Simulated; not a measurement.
Q: Species: Ds. Configuration: [Rn] 5f14 6d8 7s1 7p1 (a chosen configuration; the ground configuration is not known). All-electron calculation, scalar-relativistic Kohn-Sham, r2SCAN, spin-unpolarised, spherical densities, finite nucleus; meta-GGA in the generalised Kohn-Sham scheme; Fermi nuclear charge, rms radius 6.05 fm (estimated from 0.836 A^(1/3) + 0.57 fm). Program: a radial shooting solver on a logarithmic mesh with Libxc functionals. Some entries of the table are withheld. Estimate them.

| orbital | occ. | eigenvalue (eV) | <r> (bohr) | <1/r> (bohr^-1) |
|---|---|---|---|---|
| 1s | 2 | -183105.9 | 0.01016 | 178.5 |
| 2s | 2 | -36984.13 | 0.04261 | 42.19 |
| 2p | 6 | -28148.96 | 0.04255 | 30.61 |
| 3s | 2 | -9878.001 | 0.1110 | 15.11 |
| 3p | 6 | -7509.066 | 0.1201 | 11.97 |
| 3d | 10 | -6009.511 | (1) | 10.80 |
| 4s | 2 | -2798.231 | 0.2370 | 6.605 |
| 4p | 6 | -2029.697 | 0.2644 | 5.433 |
| 4d | 10 | -1456.275 | 0.2731 | (2) |
| 4f | 14 | -916.4779 | (3) | 4.502 |
| 5s | 2 | -710.6249 | (4) | 3.100 |
| 5p | 6 | -458.4169 | 0.5426 | 2.559 |
| 5d | 10 | -251.3485 | 0.6138 | 2.184 |
| 6s | 2 | -123.9609 | 0.9781 | 1.393 |
| 5f | 14 | -60.7797 | 0.7512 | 1.731 |
| 6p | 6 | (5) | 1.229 | 1.067 |
| 7s | 1 | -10.5125 | 2.543 | (6) |
| 6d | 8 | -9.1462 | 1.849 | 0.7014 |
| 7p | 1 | -1.9114 | 4.436 | 0.2855 |

A: 
(1) 3d <r> (bohr): 0.1108
(2) 4d <1/r> (bohr^-1): 4.863
(3) 4f <r> (bohr): 0.2601
(4) 5s <r> (bohr): 0.4715
(5) 6p eigenvalue (eV): -58.0211
(6) 7s <1/r> (bohr^-1): 0.5020

The calculation behind this needed 0.16 s of wall time on one thread (processor not recorded).
